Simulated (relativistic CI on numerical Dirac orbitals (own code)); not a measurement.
Calculated at this level of theory: Dirac-Coulomb-Breit CI, orbitals from a KLI potential per configuration, model QED (radiative potential, 1s self-energy scaled to tabulated hydrogen-like ionisation energies up to Z = 110 and extrapolated), unscaled Slater integrals (own radial code, finite nucleus).

The strongest absorption lines from the ground level of an ion, among the configurations computed and to levels below about 4230 eV (vacuum wavelength in nm, gf): 0.40723 (0.12), 0.61810 (1.1), 0.89865 (2.1), 2.3218 (1.6), 3.9802 (0.048).

(1) Which ion is it?
A. Fl⁸⁰⁺
B. Fl⁷⁸⁺
C. No⁶⁶⁺
D. Fl⁷⁶⁺

Results:

(1) B. Fl⁷⁸⁺ has 36 electrons and the ground level 4s2.4p6 1S_0; the strongest line goes to 4s2.4p5.4d 3D°_1. The pattern of lines fixes the number of electrons, and along that sequence the line energies rise steadily with the charge (about as its square where n changes within one kind of shell, about linearly where n is kept but much faster in heavy ions where fine structure, which grows about as Z⁴, sets the gap, and irregularly where shells cross), which fixes Z. Configurations outside the model, such as inner-shell arrays, can give stronger lines. At this charge energies of transitions that change n are usually good to better than 1 %, and those within a shell (Δn = 0) to a few per cent.

LS names give the leading component of a level, which can be under half, so a name can repeat, a term be missing and a line seem to break the LS rules.

The run behind this took 1.6 s (wall time) on one thread of Intel Xeon Platinum 8488C (Sapphire Rapids). The host was shared with other jobs.
